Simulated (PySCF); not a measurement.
## Electron correlation in Am (americium, neutral)

[Rn] 5f7 7s1 7p1, high-spin 10P determinant (an excited configuration). Calculation: PySCF 2.14, in cc-pVDZ-X2C (9s8p6d4f1g, 100 functions); scalar relativity by spin-free X2C-1e. Frozen: [Xe] 4f14 5d10; 17 electrons correlated.

```csv
level,correlation energy (mhartree)
CCSD,-446.86
(T),-14.49
CCSD(T),-461.35
```

Diagnostics: T1 = 0.018, D1 = 0.0912, largest double amplitude 0.039.

Spin-orbit coupling, absent here, splits the open shell strongly.

Cost of the coupled-cluster step: about 28 core-seconds, for 17 correlated electrons.

The basis was made for the ground configuration and has no added diffuse functions, which can raise the energy of the promoted electron.
